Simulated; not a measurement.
trans-Ru(SnMe3)2(CO)4 (C10H18O4RuSn2). Charge 0, multiplicity 3. Geometry PBE-D4/def2-SVP.

| atom | x (Å) | y (Å) | z (Å) |
| --- | --- | --- | --- |
| Ru1 | -0.008 | -0.023 | 0.032 |
| Sn2 | 1.072 | 1.895 | 1.659 |
| C3 | 1.366 | 3.691 | 0.463 |
| C4 | -0.327 | 2.241 | 3.293 |
| C5 | 2.977 | 1.127 | 2.385 |
| H6 | 1.806 | 4.485 | 1.099 |
| H7 | 0.397 | 4.038 | 0.057 |
| H8 | 2.053 | 3.467 | -0.375 |
| H9 | -1.299 | 2.584 | 2.891 |
| H10 | -0.478 | 1.303 | 3.860 |
| H11 | 0.089 | 3.017 | 3.967 |
| H12 | 2.815 | 0.198 | 2.963 |
| H13 | 3.640 | 0.910 | 1.525 |
| H14 | 3.452 | 1.890 | 3.034 |
| Sn15 | -1.068 | -1.886 | -1.671 |
| C16 | -3.034 | -1.170 | -2.277 |
| C17 | 0.263 | -2.095 | -3.382 |
| C18 | -1.229 | -3.747 | -0.548 |
| H19 | -3.500 | -1.918 | -2.950 |
| H20 | -2.937 | -0.204 | -2.808 |
| H21 | -3.671 | -1.032 | -1.383 |
| H22 | 0.345 | -1.127 | -3.910 |
| H23 | 1.268 | -2.412 | -3.043 |
| H24 | -0.151 | -2.858 | -4.072 |
| H25 | -0.228 | -4.070 | -0.207 |
| H26 | -1.882 | -3.591 | 0.332 |
| H27 | -1.669 | -4.527 | -1.200 |
| C28 | 1.720 | -0.132 | -0.865 |
| O29 | 2.800 | -0.304 | -1.291 |
| C30 | -1.735 | 0.084 | 0.929 |
| O31 | -2.813 | 0.252 | 1.360 |
| C32 | -0.867 | 1.374 | -1.022 |
| O33 | -1.510 | 2.195 | -1.560 |
| C34 | 0.853 | -1.419 | 1.087 |
| O35 | 1.490 | -2.240 | 1.630 |

In the def2 sets Ru, Sn take a core potential; there is no spin–orbit coupling. B3LYP takes the VWN-RPA correlation. Single mean-field runs in def2-TZVP are fitted with def2-universal-jkfit. The name describes the singlet; other states may take another shape. At PBE0-D4/def2-TZVP a singlet of charge 0 lies 2.94 eV below the triplet, each at its own geometry.

Estimate the α-spin orbital energies around the gap (eV) with PBE-D4/def2-TZVP, r2SCAN-D4/def2-TZVP, B3LYP-D4/def2-TZVP, PBE0-D4/def2-TZVP, BHLYP-D4/def2-TZVP.


```tsv
orbital	PBE-D4/def2-TZVP	r2SCAN-D4/def2-TZVP	B3LYP-D4/def2-TZVP	PBE0-D4/def2-TZVP	BHLYP-D4/def2-TZVP
HOMO−5	-7.00	-7.26	-7.97	-8.19	-9.27
HOMO−4	-6.99	-7.25	-7.96	-8.18	-9.18
HOMO−3	-6.58	-6.81	-7.54	-7.75	-8.83
HOMO−2	-6.40	-6.63	-7.39	-7.60	-8.73
HOMO−1	-5.38	-5.64	-6.04	-6.28	-7.01
HOMO	-2.67	-2.81	-3.20	-3.31	-3.86
LUMO	-1.83	-1.69	-1.10	-0.87	0.11
LUMO+1	-1.74	-1.60	-1.09	-0.82	0.21
LUMO+2	-1.50	-1.43	-0.95	-0.71	0.29
LUMO+3	-1.25	-1.22	-0.69	-0.45	0.41
LUMO+4	-1.23	-1.16	-0.64	-0.41	0.59
LUMO+5	-0.98	-0.81	-0.39	-0.09	0.67
β HOMO	-6.36	-6.61	-7.35	-7.57	-8.72
β LUMO	-5.04	-5.05	-4.69	-4.56	-3.87
```

Wall time of the runs with 35 atoms in the input: PBE0-D4/def2-TZVP single point, 7.5 s; PBE-D4/def2-TZVP single point, 8 s; BHLYP-D4/def2-TZVP single point, 10 s; B3LYP-D4/def2-TZVP single point, 12 s; r2SCAN-D4/def2-TZVP single point, 13 s. They ran on one NVIDIA H100 GPU, with 2 threads of AMD EPYC 7R13. Launch command: `dft run in.yaml --threads 2 --pin off --events-out ev --progress --plain --max-ram 32768MiB --backend cuda --devices 0, --max-vram 18GiB`. The times give a sense of scale, and aren't a controlled comparison. The hosts and some GPUs were shared with other jobs. The program was a development build.
